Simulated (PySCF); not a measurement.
Delta-SCF ions had no search for a lower state. Excitations are Tamm–Dancoff values on a coarser integration grid. The basis has no diffuse functions, so Rydberg states are missing or too high.

diborane(6), B2H6 (charge 0, multiplicity 1)

Level of theory: ωB97X-D3(BJ)/def2-SVP // B3LYP-D3(BJ)/def2-SVP in PySCF 2.14.0.

```yaml
HOMO: -11.78 eV
dipole_moment: 0.00 D
LUMO: 1.28 eV
HOMO–LUMO gap: 13.06 eV
S1 excitation (TDA): 6.94 eV
S1 oscillator strength: 0.000
T1 excitation (TDA): 6.48 eV
S1–T1 gap (TDA): 0.45 eV
vertical ionisation energy (Delta-SCF): 12.15 eV
adiabatic ionisation energy (no zero-point term): 11.49 eV
hole reorganisation energy (four-point): 1.594 eV
total_energy: -1450.13 eV
cost: roughly 30 core-seconds
```

Bond lengths (Å): B1–B2 1.776, B1–H3 1.328, B1–H4 1.328, B1–H5 1.201, B1–H6 1.201, B2–H3 1.328, B2–H4 1.328, B2–H7 1.201, B2–H8 1.201. Bond angles (°): B2–B1–H3 48.0, B2–B1–H4 48.0, B2–B1–H5 119.1, B2–B1–H6 119.1, H3–B1–H4 96.1, H3–B1–H5 109.0, H3–B1–H6 109.0, H4–B1–H5 109.0, H4–B1–H6 109.0, H5–B1–H6 121.9, B1–B2–H3 48.0, B1–B2–H4 48.0, B1–B2–H7 119.1, B1–B2–H8 119.1, H3–B2–H4 96.1, H3–B2–H7 109.0, H3–B2–H8 109.0, H4–B2–H7 109.0, H4–B2–H8 109.0, H7–B2–H8 121.9, B1–H3–B2 83.9, B1–H4–B2 83.9.
Charge 0, spin multiplicity 1.
